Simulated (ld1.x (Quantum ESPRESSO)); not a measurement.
## Pseudopotential generation for americium (Am): RRKJ, PBEsol, scalar-relativistic.

```json
{
  "Element": "Am",
  "Generator": "ld1.x (Quantum ESPRESSO) 7.5",
  "Type": "norm-conserving RRKJ (Kleinman–Bylander form)",
  "Functional": "PBEsol",
  "Relativity": "scalar-relativistic",
  "Frozen core": "[Xe] 4f14 5d10",
  "Valence charge": "17",
  "Reference configuration": "5f7 6s2 6p6 6d0 7s2 7p0",
  "Partial waves": "6s (bound): rc 1.55 bohr; 6d (bound, empty): rc 4.20 bohr; 5f (bound): rc 1.60 bohr; 6p (bound): rc 2.90 bohr",
  "Local potential": "the p channel",
  "Core correction": "none",
  "rho0": "0.02"
}
```

Occupied shells without a wave of their own: 7s. They enter only through the test configuration that unscreens the potential.

Question: Does this generation succeed?

Answer: No. ld1.x (Quantum ESPRESSO) 7.5 stopped with "run_pseudo: Errors in PS-KS equation": the pseudo-atom solver did not find the valence states with the expected number of nodes, which is the usual sign of a ghost state. Before that it printed "Warning: n=2, l=0 expected 1 nodes, found 2".

Timing: the run behind this lasted 1.2 s of wall time on one thread (processor not recorded).
